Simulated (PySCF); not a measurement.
Geometry:
```json
{"atom": "Hf1", "x (Å)": "0.492", "y (Å)": "-0.010", "z (Å)": "-1.451"}
{"atom": "C2", "x (Å)": "-0.807", "y (Å)": "-0.005", "z (Å)": "0.683"}
{"atom": "C3", "x (Å)": "-2.282", "y (Å)": "-0.042", "z (Å)": "0.632"}
{"atom": "O4", "x (Å)": "-2.921", "y (Å)": "-1.062", "z (Å)": "0.657"}
{"atom": "C5", "x (Å)": "0.045", "y (Å)": "-1.145", "z (Å)": "0.740"}
{"atom": "C6", "x (Å)": "1.374", "y (Å)": "-0.686", "z (Å)": "0.794"}
{"atom": "C7", "x (Å)": "1.356", "y (Å)": "0.740", "z (Å)": "0.782"}
{"atom": "C8", "x (Å)": "0.014", "y (Å)": "1.159", "z (Å)": "0.721"}
{"atom": "H9", "x (Å)": "-2.775", "y (Å)": "0.960", "z (Å)": "0.581"}
{"atom": "H10", "x (Å)": "-0.300", "y (Å)": "-2.178", "z (Å)": "0.726"}
{"atom": "H11", "x (Å)": "2.269", "y (Å)": "-1.308", "z (Å)": "0.821"}
{"atom": "H12", "x (Å)": "2.232", "y (Å)": "1.388", "z (Å)": "0.798"}
{"atom": "H13", "x (Å)": "-0.344", "y (Å)": "2.188", "z (Å)": "0.688"}
{"atom": "Cl14", "x (Å)": "2.707", "y (Å)": "-0.015", "z (Å)": "-2.235"}
{"atom": "Cl15", "x (Å)": "-0.554", "y (Å)": "1.850", "z (Å)": "-2.438"}
{"atom": "Cl16", "x (Å)": "-0.542", "y (Å)": "-1.870", "z (Å)": "-2.433"}
```

Computed data (PySCF): PBE0-D3(BJ)/def2-SVP geometry, shieldings: GIAO B3LYP/pcSseg-1 (def2-TZVP on Hf). No solvent model, a single conformation, averaged over atoms made equivalent by symmetry, fast rotation or ring inversion, scalar relativity only through the core potential.

Scale: 13C (179.24 ppm), 1H (31.38 ppm) vs TMS; H2O for 17O (334.04 ppm); 35Cl (930.46 ppm) vs HCl (reference shieldings calculated alike).

```
         atoms  nucleus  count  δ (ppm)
         C6/C7      13C      2        ?
Cl14/Cl15/Cl16     35Cl      3      413
            C3      13C      1    186.4
            H9       1H      1    10.00
       H11/H12       1H      2        ?
         C5/C8      13C      2    123.0
            O4      17O      1        ?
       H10/H13       1H      2     7.18
            C2      13C      1    131.2
```

Fill in the missing shifts.

Results:


- C6/C7: 121.8 ppm, carbon bonded to 2 C, Hf, H
- H11/H12: 6.56 ppm, hydrogen on a carbon bonded to 2 C, Hf
- O4: 689.6 ppm, oxygen bonded to C

Hf is described by an effective core potential, so it has no shielding of its own here; spin–orbit effects on the atoms bonded to it, which can be large, are absent, and the values of these neighbours are rough. Shifts are as computed, not scaled to solution data. Of 1309 compounds with measured shifts, 239 miss one by over three times the rms of a fit or turn the order of signals round; such compounds aren't used in these exercises. The averaged Cl atoms aren't alike in the static structure (σ from 508 to 537 ppm); the average presumes fast exchange among these sites. Unscaled 17O shifts of doubly bonded oxygen tend to come out too high, by tens of ppm or more. Experimental scales use liquid or dissolved standards, which lie at an offset from isolated H2O (liquid H2O: subtract about 36 ppm).

Timing: the B3LYP/pcSseg-1 Hf:def2-TZVP NMR shielding run behind this (16 atoms in its input) took 2.6 min of wall time on one thread of Intel Xeon at 2.5 GHz, with a peak memory of 1.4 GiB. The host was shared with other jobs, which can slow a run.
